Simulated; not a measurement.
Reactions of CdH$_{5}$NOSi, SMILES `[NH2][Cd][O][SiH3]`.

Computed with an electronic-structure code on PBE0-D4/def2-TZVP structures; ΔE is electronic, products minus reactants. CCSD(T)/CBS is the MP2 limit (def2-TZVPP, def2-QZVPP) plus CCSD(T) − MP2 in def2-TZVPP, frozen cores. This one scheme is used for every species. Elements past krypton have def2 core potentials. For Br, Cd, Ge, In outer-core shells are correlated without core-valence functions, which leaves a few kJ/mol of doubt a bond. Scalar relativity is left out up to krypton. Each species was taken in one conformer, which may not be the lowest.

Task: Order these by ΔE at CCSD(T)/CBS, lowest first. (Best estimate.)
A. `[NH2][Cd][O][SiH3]` + CH₃OH → `C[O][Cd][NH2]` + `O[SiH3]`
B. `[NH2][Cd][O][SiH3]` + HBr → `[NH2][Cd][Br]` + `O[SiH3]`
C. `[NH2][Cd][O][SiH3]` + `S[CH2][GeH3]` → `[SiH3]S[CH2][GeH3]` + `[NH2][Cd][OH]`
D. `[NH2][Cd][O][SiH3]` + `[OH][In]([F])[SH]` → `[F][In]([SH])[O][SiH3]` + `[NH2][Cd][OH]`
E. `[NH2][Cd][O][SiH3]` + `BrB1CC1Br` → `[SiH3][O][Cd][Br]` + `NB1CC1Br`
F. `[NH2][Cd][O][SiH3]` + `OC1C=C1` → `[OH][Cd][O][SiH3]` + `NC1C=C1`

Result: E (-48.3 kcal/mol), B (-27.8 kcal/mol), F (-3.7 kcal/mol), D (+2.0 kcal/mol), A (+8.2 kcal/mol), C (+12.4 kcal/mol).

Largest T1 diagnostic: 0.016, for `[OH][In]([F])[SH]`.

Wall times of runs on species here (2 to 12 atoms): PBE0-D4/def2-TZVPP single point (17 runs), 0.5 to 6.5 s each; PBE0-D4/def2-TZVP vibrational analysis (16 runs), 3.5 s to 4.4 min each. They ran on 2 to 4 threads of various AMD EPYC, Arm Neoverse and Intel Xeon processors (where recorded). Some hosts were shared, so the times are rough. The program was a development build.
